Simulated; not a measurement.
CH7NOSi2, SMILES `N[Si]1(O)C[SiH2]1`. The species carries charge 0 and has multiplicity 1. Geometry: relaxed with PBE0-D4/def2-TZVP. It is one conformer, not always the lowest.

```xyz
12

N    -1.571    0.971    0.883
Si   -0.332   -0.142    0.573
O    -0.198   -1.152    1.861
C     1.169    0.581   -0.241
Si    0.427   -0.721   -1.473
H    -1.512    1.915    0.542
H    -2.515    0.691    1.089
H     0.005   -2.063    1.645
H     1.208    1.625   -0.549
H     2.124    0.268    0.184
H    -0.145   -0.127   -2.709
H     1.343   -1.846   -1.805
```

Q: What is the dipole moment at B3LYP/def2-TZVPP? (An estimate is asked.)

A: The calculation gave: 0.94 D, with components (-0.90, 0.18, -0.21) D in this frame, pointing from negative to positive charge.

Q: And with PBE, r2SCAN, ωB97M-V? (Best estimate.)

A: Computed: PBE 0.93 D, r2SCAN 0.91 D, ωB97M-V 0.96 D.

Q: Give the Mulliken charges with B3LYP, PBE, r2SCAN in def2-TZVPP. (An estimate is asked.)

A: The calculation gave: 
```
atom  B3LYP    PBE  r2SCAN
  N1  -0.38  -0.37   -0.44
 Si2   0.54   0.45    0.57
  O3  -0.38  -0.34   -0.40
  C4  -0.37  -0.29   -0.36
 Si5   0.05  -0.02    0.07
  H6   0.14   0.15    0.16
  H7   0.14   0.16    0.16
  H8   0.19   0.19    0.21
  H9   0.09   0.09    0.08
 H10   0.11   0.10    0.10
 H11  -0.07  -0.05   -0.07
 H12  -0.07  -0.05   -0.07
```

B3LYP here is the variant with VWN-RPA as its local correlation; programs differ in this.

Wall times of runs on this molecule (12 atoms): PBE0-D4/def2-TZVPP single point, 3.6 s; wB97M-V/def2-TZVPP single point, 12 s; PBE0-D4/def2-TZVP relaxation, 87 s. They ran on 4 threads of Intel Xeon Platinum 8259CL. The hosts were shared, and the program was a development build.
